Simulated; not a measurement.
Re3+, configuration [Xe] 4f14 5d4.

Method: Dirac Kohn-Sham, PBEsol, spin-unpolarised, spherical densities, point nucleus; open shells are shared between the two j in proportion to 2j + 1; computed with a radial shooting solver on a logarithmic mesh with Libxc functionals.

Energy parts (eV):
part                       energy
total                  -454728.76
kinetic                 514331.05
electron-nucleus      -1135747.78
Hartree                 175590.43
exchange-correlation     -8902.46

Orbitals (lengths in bohr, moments of r in powers of bohr; r(max) is where P^2 peaks):
| orbital | occ. | eigenvalue (eV) | <r> | r(max) | small-component weight |
|---|---|---|---|---|---|
| 1s1/2 | 2 | -71567.23 | 0.01804 | 0.01124 | 8.02e-02 |
| 2s1/2 | 2 | -12424.63 | 0.07559 | 0.06473 | 1.82e-02 |
| 2p1/2 | 2 | -11889.59 | 0.06247 | 0.04803 | 1.83e-02 |
| 2p3/2 | 4 | -10450.55 | 0.07055 | 0.05497 | 1.65e-02 |
| 3s1/2 | 2 | -2899.110 | 0.1970 | 0.1823 | 6.01e-03 |
| 3p1/2 | 2 | -2660.469 | 0.1870 | 0.1705 | 5.96e-03 |
| 3p3/2 | 4 | -2347.989 | 0.2019 | 0.1848 | 5.43e-03 |
| 3d3/2 | 4 | -1947.408 | 0.1765 | 0.1445 | 5.32e-03 |
| 3d5/2 | 6 | -1879.565 | 0.1811 | 0.1485 | 5.17e-03 |
| 4s1/2 | 2 | -628.3595 | 0.4405 | 0.4131 | 1.99e-03 |
| 4p1/2 | 2 | -528.8712 | 0.4451 | 0.4125 | 1.90e-03 |
| 4p3/2 | 4 | -455.8795 | 0.4786 | 0.4424 | 1.70e-03 |
| 4d3/2 | 4 | -292.6208 | 0.4935 | 0.4382 | 1.50e-03 |
| 4d5/2 | 6 | -279.1354 | 0.5049 | 0.4476 | 1.45e-03 |
| 4f5/2 | 6 | -73.5613 | 0.5753 | 0.4141 | 1.05e-03 |
| 4f7/2 | 8 | -71.0456 | 0.5840 | 0.4190 | 1.03e-03 |
| 5s1/2 | 2 | -114.8408 | 1.033 | 0.9376 | 4.60e-04 |
| 5p1/2 | 2 | -84.6079 | 1.129 | 1.002 | 3.84e-04 |
| 5p3/2 | 4 | -73.4199 | 1.226 | 1.084 | 3.29e-04 |
| 5d3/2 | 1.6 | -33.7359 | 1.650 | 1.355 | 1.80e-04 |
| 5d5/2 | 2.4 | -32.6198 | 1.695 | 1.393 | 1.70e-04 |
| 6s1/2 | 0 | -29.3220 | 2.522 | 2.288 | 8.78e-05 |
| 6p1/2 | 0 | -22.4759 | 2.919 | 2.635 | 6.69e-05 |
| 6p3/2 | 0 | -20.8524 | 3.119 | 2.838 | 6.02e-05 |

The highest occupied level is 5d5/2 at -32.620 eV. For comparison, the ionisation energy in NIST's Atomic Spectra Database is 39 eV (theoretical). In exact Kohn-Sham theory the highest level is minus the ionisation energy, but local and semilocal functionals leave it too shallow, through self-interaction and a potential that decays too fast; potentials with the right tail come closer. Summed over all electrons, <r^2> = 36.57 bohr^2, which gives a Langevin (diamagnetic) susceptibility term of -29 x 10^-6 cm^3/mol.

Beside tabulated values, note that spin-unpolarised runs miss the spin-polarisation part of the exchange energy of open shells.

Timing: the calculation behind this needed 0.2 s of wall time on one thread (processor not recorded).
